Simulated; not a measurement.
Neutral roentgenium, configuration [Rn] 5f14 6d10 7s1 (a chosen configuration; the ground configuration is not known). All-electron calculation, Dirac Kohn-Sham, PBE, spin-unpolarised, spherical densities, finite nucleus; Fermi nuclear charge, rms radius 6.05 fm (estimated from 0.836 A^(1/3) + 0.57 fm). Program: a radial shooting solver on a logarithmic mesh with Libxc functionals.

X-ray form factor f0, the Fourier transform of the density (f0(0) = 111):

sin(theta)/lambda (1/angstrom)  f0 (electrons)
0.05                                   109.593
0.1                                    105.854
0.15                                   100.804
0.2                                     95.334
0.25                                    89.962
0.3                                     84.908
0.4                                     75.931
0.5                                     68.336
0.6                                     61.887
0.8                                     51.691
1                                       44.221
1.25                                    37.478
1.5                                     32.434
2                                       24.642

The run behind this took 0.24 s of wall time on one thread (processor not recorded).
